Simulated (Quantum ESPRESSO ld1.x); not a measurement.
Species: Fm. Configuration: [Rn] 5f12 7s2. Calculated with ld1.x of Quantum ESPRESSO 7.5: scalar-relativistic Kohn-Sham, LDA (Slater exchange, VWN5 correlation), spin-polarised, spherical densities, point nucleus; open shells are filled with parallel spins first.

Normalised radial functions P(r) = r R(r), r in bohr:

r	6p up	5f down
0.002506	0.0126	0.0000
0.003451	0.0204	0.0000
0.004752	0.0327	0.0000
0.006597	0.0517	0.0001
0.009085	0.0783	0.0002
0.01251	0.1125	0.0005
0.01723	0.1493	0.0016
0.02373	0.1737	0.0046
0.03267	0.1588	0.0131
0.04536	0.0712	0.0354
0.06246	-0.0837	0.0856
0.08602	-0.2230	0.1836
0.1185	-0.1885	0.3355
0.1631	0.0806	0.4929
0.2265	0.3269	0.5195
0.3119	0.1380	0.2598
0.4295	-0.3473	-0.2708
0.5915	-0.4279	-0.8027
0.8145	0.1592	-1.0183
1.131	0.8016	-0.8738
1.557	0.8977	-0.5827
2.144	0.5828	-0.3230
2.953	0.2405	-0.1537
4.067	0.0608	-0.0628
5.645	0.0078	-0.0203
7.774	0.0005	-0.0049
10.71	0.0000	-0.0007

6p up: eigenvalue -25.458 eV, 4 radial nodes at r = 0.0532, 0.151, 0.343, 0.760 bohr, <r> = 1.61 bohr, 90 % of the charge inside 2.34 bohr. 5f down: eigenvalue -4.578 eV, 1 radial node at r = 0.370 bohr, <r> = 1.13 bohr, 90 % of the charge inside 1.85 bohr.

Cost: the run behind this took 0.99 s of wall time on one thread of Intel Xeon at 2.6 GHz. The host was shared with other jobs, which can slow a run.
